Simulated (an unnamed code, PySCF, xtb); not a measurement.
Reaction 2 R1 + R2 + R3 + 3 R4 → 6 P1 + P2, each structure at its B3LYP-D3(BJ)/def2-SVP stationary point, reached from a drawn start (curvature not checked).
P1, H2 (SMILES [H][H]) (charge 0, multiplicity 1, Z-matrix in Å and degrees):
```
H
H 1 0.7609
```
R1: H2O (SMILES O), charge 0, multiplicity 1.
R2: HCl (SMILES Cl), charge 0, multiplicity 1.
R3: HF (SMILES F), charge 0, multiplicity 1.
R4, SiH4 (SMILES [SiH4]) (charge 0, multiplicity 1):
```xyz
5

Si     0.0000     0.0000     0.0000
H      0.8605     0.8605     0.8605
H     -0.8605    -0.8605     0.8605
H     -0.8605     0.8605    -0.8605
H      0.8605    -0.8605    -0.8605
```
P2, ClFH6O2Si3 (SMILES F[Si](Cl)(O[SiH3])O[SiH3]) (charge 0, multiplicity 1):
```xyz
13

Si     0.131     1.101     0.644
O     -0.811    -0.226     0.579
Si    -2.388    -0.732     0.327
O      1.576     0.812    -0.035
Si     2.428    -0.369    -0.862
F      0.353     1.523     2.179
Cl    -0.809     2.667    -0.290
H     -2.748    -0.543    -1.104
H     -3.316     0.052     1.188
H     -2.451    -2.173     0.683
H      1.609    -0.871    -2.000
H      2.748    -1.495     0.058
H      3.678     0.253    -1.367
```

```
level                     reaction energy (kcal/mol)  minus CCSD(T)/cc-pV(T+d)Z
------------------------  --------------------------  -------------------------
GFN1-xTB                                     -159.53                     -30.04
HF/cc-pV(D+d)Z                                -97.91                      31.59
PBE/def2-TZVPP                               -114.71                      14.79
PBE-D4/def2-TZVPP                            -120.94                       8.56
BLYP/def2-TZVPP                              -119.80                       9.69
r2SCAN/def2-TZVPP                            -132.82                      -3.32
r2SCAN-D3(BJ)/def2-TZVPP                     -134.44                      -4.94
r2SCAN-D4/def2-TZVPP                         -134.54                      -5.04
B3LYP/def2-TZVPP                             -120.75                       8.75
B3LYP-D3(BJ)/def2-TZVPP                      -129.11                       0.38
B3LYP-D4/def2-TZVPP                          -130.78                      -1.28
M06-2X/def2-TZVPP                            -142.26                     -12.76
wB97X-V/def2-TZVPP                           -127.19                       2.31
wB97M-V/def2-TZVPP                           -129.85                      -0.36
MP2/cc-pV(D+d)Z                              -116.81                      12.69
MP2/cc-pV(Q+d)Z                              -139.79                     -10.30
SCS-MP2/cc-pV(D+d)Z                          -113.41                      16.09
SCS-MP2/cc-pV(T+d)Z                          -135.26                      -5.77
CCSD/cc-pV(T+d)Z                             -126.35                       3.15
CCSD(T)/cc-pV(T+d)Z                          -129.49                       0.00
```

 The comparison column counts from a level with limits of its own.

P less R. No zero-point or thermal terms. One arrangement of each flexible species, with no search for the lowest.

Frozen-core correlation throughout.

Run with the unnamed code; PySCF for M06-2X and the D3/D4 terms; xtb for the GFN methods. No computed number here is a measurement.
